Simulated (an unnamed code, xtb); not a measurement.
**Two structures of CH5GaOTe**

We compare X, a singlet given by its coordinates, with Y, `[CH3][Ga]([OH])[TeH]`, a singlet. Both are isolated molecules in the gas phase, relaxed with B3LYP-D3(BJ)/def2-SVP; the shapes shown needn't be the lowest conformers.

X (Å):

```xyz
9

C    -1.3581   -0.2666    1.4290
Ga    0.4339    0.2113    0.7752
O    -0.1848    1.1514   -1.2000
Te    2.7837    0.5451    0.5205
H    -1.8439   -0.9343    0.7012
H     0.7472    1.2907   -1.4700
H    -0.5733    2.0398   -1.1537
H    -1.2867   -0.7772    2.4001
H    -1.9723    0.6399    1.5444
```

Close contacts (Å): C1–Ga2 1.97, Ga2–O3 2.27, Ga2–Te4 2.39, C1–H5 1.10, C1–H8 1.10, C1–H9 1.10, O3–H6 0.98, O3–H7 0.97.

Y (Å):

```yaml
atoms:
  - { symbol: C, position_ang: [-1.7753, -0.6718, -1.1866] }
  - { symbol: Ga, position_ang: [-1.6845, 1.0535, -0.2283] }
  - { symbol: O, position_ang: [-0.7214, 2.4525, -0.8233] }
  - { symbol: Te, position_ang: [-2.8723, 1.5961, 1.9534] }
  - { symbol: H, position_ang: [-2.4360, -1.3778, -0.6634] }
  - { symbol: H, position_ang: [-2.1583, -0.5151, -2.2073] }
  - { symbol: H, position_ang: [-0.7687, -1.1132, -1.2578] }
  - { symbol: H, position_ang: [-0.2498, 2.2993, -1.6524] }
  - { symbol: H, position_ang: [-2.2186, 3.1331, 1.9348] }
```

Question: Estimate which is lower in electronic energy at CCSD(T)/def2-SVP + ΔMP2/def2-TZVPP, and by roughly how much.

Answer: The CCSD(T)/def2-SVP + ΔMP2/def2-TZVPP calculation puts structure Y lower, by 0.278 eV.

Level by level:

```json
{"level": "B3LYP-D3(BJ)/def2-SVP", "geometry": "B3LYP-D3(BJ)/def2-SVP", "E(Y) − E(X) (eV)": "−0.179", "departure from the last row (eV)": "+0.099", "job, with rough time for the two": "optimisation, 74 s"}
{"level": "HF/def2-SVP", "geometry": "B3LYP-D3(BJ)/def2-SVP", "E(Y) − E(X) (eV)": "−0.214", "departure from the last row (eV)": "+0.064", "job, with rough time for the two": "part of the CCSD(T) run"}
{"level": "MP2/def2-SVP", "geometry": "B3LYP-D3(BJ)/def2-SVP", "E(Y) − E(X) (eV)": "−0.140", "departure from the last row (eV)": "+0.138", "job, with rough time for the two": "part of the CCSD(T) run"}
{"level": "CCSD(T)/def2-SVP", "geometry": "B3LYP-D3(BJ)/def2-SVP", "E(Y) − E(X) (eV)": "−0.186", "departure from the last row (eV)": "+0.092", "job, with rough time for the two": "single point"}
{"level": "CCSD(T)/def2-SVP + ΔMP2/def2-TZVPP", "geometry": "B3LYP-D3(BJ)/def2-SVP", "E(Y) − E(X) (eV)": "−0.278", "departure from the last row (eV)": "", "job, with rough time for the two": "single point, 44 s"}
```

None of the levels shown reverses the order. The largest departure from CCSD(T)/def2-SVP + ΔMP2/def2-TZVPP is that of MP2/def2-SVP, 0.138 eV. Levels run at GFN2-xTB geometries aren't shown. The last row adds to CCSD(T) the change of the MP2 difference between the two basis sets, here −0.092 eV.

With harmonic frequencies from B3LYP-D3(BJ)/def2-SVP (ideal gas, rigid rotor, one conformer each, 298.15 K, 1 atm): on the last row, ΔE + ΔZPE = −0.406 eV. A mode under 50 cm⁻¹ makes harmonic enthalpies and free energies unreliable, so none is given.

The correlated steps freeze 15 core orbitals; the filled d shell of Ga and Te is correlated, in a basis made for valence electrons. Atoms past krypton carry core potentials in the def2 sets and no spin–orbit term is included. Run with the unnamed code; the last row on 2 threads of Arm Neoverse V2 on a shared host.

Timing: 14 timed runs behind this (inputs of 9 atoms), on 2 threads of Arm Neoverse V2. The machines were shared, and the unnamed code was a development build.
